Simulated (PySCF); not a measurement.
Computed shifts of a molecule C2H6F2OSi, HF/pcSseg-1 in PySCF, GIAO, gas phase, the three protons of a rotating group averaged, other atoms alike by connectivity only where their shifts nearly agree, in ppm (number of nuclei): ¹³C: 59.9 (1), 55.8 (1). ²⁹Si: -22.3 (1). ¹⁹F: -130.5 (2). ¹H: 4.76 (1), 3.51 (3), 3.17 (1), 2.92 (1). References: ¹³C against TMS (σ = 192.6 ppm); ¹⁷O against H2O (σ = 333.0 ppm); ²⁹Si against TMS (σ = 393.8 ppm); ¹⁹F against CFCl3 (σ = 238.5 ppm); ¹H against TMS (σ = 31.99 ppm), references at their B3LYP-D3(BJ)/def2-TZVP geometries, non-relativistic. Geometry: B3LYP-D3(BJ)/def2-SVP. One conformer was computed; it need not be the lowest.

### Question
Pick the molecule that these values belong to.
A) OCC(F)(F)[SiH3]
B) COC[SiH](F)F
C) O[C@H]([SiH3])C(F)F
D) COC(F)(F)[SiH3]

### Answer
B, COC[SiH](F)F
